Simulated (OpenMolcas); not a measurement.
Cm5+ among 6 point charges of -0.5 e arranged as a tetragonal octahedron (D4h), 2.25 Å from the ion, with the axial distance 1.958 Å.

```yaml
Program: OpenMolcas
Method: CASSCF
Basis: ANO-RCC-VDZP [8s7p5d3f1g]
Scalar_Hamiltonian: DKH2, point nucleus
Active_space: 5 electrons in 7 orbitals (5f)
State_averaging: 2S+1 = 6 odd, 21 roots; 2S+1 = 4 odd, 148 roots kept (CI in the orbitals of an earlier block, 109 in the spin-orbit step); 2S+1 = 2 odd, 149 roots kept (CI in the orbitals of an earlier block, 40 in the spin-orbit step)
Spin-orbit_coupling: state interaction with AMFI integrals over the reference wave functions
```

(1) What is the spin-free ground state (labels of D4, the rotations of D4h)?

(2) Where is the first state of the same spin?

(3) What are the lowest two levels with spin-orbit coupling?

(4) What is χT at 300 K, and how does it compare with the textbook value?

Results:

(1) 6B1, 1-fold in its orbital part, 100 % from free-ion H terms; it has the highest spin that f5 allows.

(2) 6E at 33.4 cm-1 above the ground state.

(3) A 2-fold level E1/2 with g = 0.32, 1.07, 1.07, then a 2-fold level E3/2 123.5 cm-1 above it. Their leading multiplicities are 6 (79 %) and 6 (80 %).

(4) Hund's rules give f5 the level 6H5/2 with g = 0.286, so an isolated free-ion multiplet has χT = g² J(J+1) / 8 = 0.089 cm3 K/mol. The computed 0.173 at 300 K differs by +94 %, through the field's splitting, the mixing of terms and any other multiplet in reach.

High states are left out of the spin-orbit mixing, so the order of close 5f levels may be wrong. This is an electrostatic model: the charges have no orbitals. The first state left out of the spin-orbit step lies near 34000 cm-1 above the lowest spin-free state of the reference (among the parities and spins computed), and the lists stop at four fifths of that energy or lower. No measured value stands beside these numbers.

Cost: the OpenMolcas run behind this needed 84 s of wall time on one thread (processor not recorded). The command was `OMP_NUM_THREADS=1 MOLCAS_MEM=2252 MOLCAS_PROJECT=a pymolcas a.inp > a.log`.
